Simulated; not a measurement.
Gas-phase electronic energies from the program, PBE0-D4/def2-TZVP geometries. CBS: MP2 limit from def2 TZ/QZ plus the TZ coupled-cluster correction, frozen cores. Functionals use def2-TZVPP. B3LYP here is the variant with VWN-RPA as its local correlation; programs differ in this. One conformer a species, not always the lowest.

Consider the formal exchange of groups at the Si–N bond: `CO[SiH](C)N` + `CCO[Si](O)(O)O` → `CO[SiH](C)O[Si](O)(O)O` + `CCN`.

`CO[SiH](C)N`:

```xyz
14

C     1.003    1.290    1.181
O    -0.168    1.376    0.410
Si   -0.841    0.082   -0.360
C     0.327   -0.617   -1.632
N    -1.274   -1.208    0.676
H     1.887    1.112    0.557
H     0.939    0.489    1.928
H     1.143    2.238    1.707
H    -2.062    0.672   -0.956
H     0.690    0.172   -2.296
H    -0.171   -1.374   -2.243
H     1.199   -1.084   -1.164
H    -1.977   -1.128    1.390
H    -0.695   -2.019    0.802
```

`CCO[Si](O)(O)O`:

```xyz
15

C     1.319    1.298    1.209
C     0.673    1.225   -0.153
O     0.589   -0.119   -0.604
Si   -0.754   -1.028   -0.535
O    -1.384   -0.836    0.959
O    -1.941   -0.610   -1.576
O    -0.305   -2.550   -0.915
H     0.714    0.769    1.948
H     2.314    0.847    1.186
H     1.421    2.340    1.525
H    -0.322    1.684   -0.127
H     1.266    1.773   -0.891
H    -2.310   -1.058    1.063
H    -1.839   -0.906   -2.481
H     0.558   -2.830   -0.608
```

`CO[SiH](C)O[Si](O)(O)O`:

Cartesian coordinates in Å:
```
C -2.938 -0.515 0.453
O -2.183 -0.028 -0.631
Si -0.601 -0.381 -0.848
C -0.055 0.419 -2.419
O 0.241 0.206 0.436
Si 1.712 0.230 1.105
O 2.031 -1.037 2.078
O 1.846 1.561 2.042
O 2.762 0.170 -0.142
H -2.825 -1.599 0.570
H -2.641 -0.032 1.390
H -3.991 -0.296 0.267
H -0.428 -1.859 -0.855
H 1.019 0.273 -2.556
H -0.256 1.492 -2.393
H -0.579 -0.007 -3.278
H 1.765 -0.950 2.995
H 1.444 2.367 1.714
H 3.677 -0.015 0.073
```

`CCN`:

```xyz
10

C     0.267   -0.915   -0.493
C    -0.332    0.471   -0.304
N    -0.157    1.061    1.012
H     0.095   -1.291   -1.506
H    -0.172   -1.629    0.209
H     1.348   -0.899   -0.321
H    -1.406    0.439   -0.516
H     0.096    1.160   -1.039
H     0.829    1.137    1.235
H    -0.568    0.466    1.722
```

(1) Is it downhill or uphill in electronic energy at CCSD(T)/CBS, and by how much? (An estimate is asked.)

(2) What do these levels give: r2SCAN-D4, B3LYP-D4, B2PLYP, MP2/def2-TZVPP, CCSD(T)/def2-TZVPP, SCS-MP2/def2-QZVPP? (An estimate is asked.)

Largest T1 diagnostic among the species: 0.011.

Results:

(1) Computed: Downhill: ΔE = -0.80 eV.

(2) Computed: r2SCAN-D4 -0.78, B3LYP-D4 -0.78, B2PLYP -0.80, MP2/def2-TZVPP -0.81, CCSD(T)/def2-TZVPP -0.81, SCS-MP2/def2-QZVPP -0.82 eV.

In def2-TZVPP, CCSD(T) changes the Hartree–Fock value by +0.07 eV (the triples alone add +0.01 eV) and MP2 changes it by +0.06 eV. From PBE to PBE0 (25 % exact exchange), in def2-TZVPP and without D4, ΔE moves by −0.04 eV.

Wall times of runs on species here (10 to 19 atoms): PBE0-D4/def2-TZVPP single point (4 runs), 1.2 to 5.5 s each on 2 to 6 threads, plus one NVIDIA H100 GPU for 3 of the runs; B3LYP-D4/def2-TZVPP single point (4 runs), 1.6 to 7 s each on 2 to 6 threads, plus one NVIDIA H100 GPU for 3 of the runs; r2SCAN-D4/def2-TZVPP single point (4 runs), 2 to 6.5 s each on 2 to 6 threads, plus one NVIDIA H100 GPU for 3 of the runs; CCSD(T)/def2-TZVPP single point (4 runs), 3.7 to 29 s each on 2 to 6 threads, plus one NVIDIA H100 GPU for 3 of the runs; PBE0-D4/def2-TZVP relaxation (4 runs), 7.5 to 40 s each on 2 to 6 threads, plus one NVIDIA H100 GPU for 3 of the runs; PBE0-D4/def2-TZVP vibrational analysis, 47 s on 2 threads. The processor was AMD EPYC 7R13 (where recorded). Some hosts and some GPUs were shared, so the times are rough. The program was a development build.
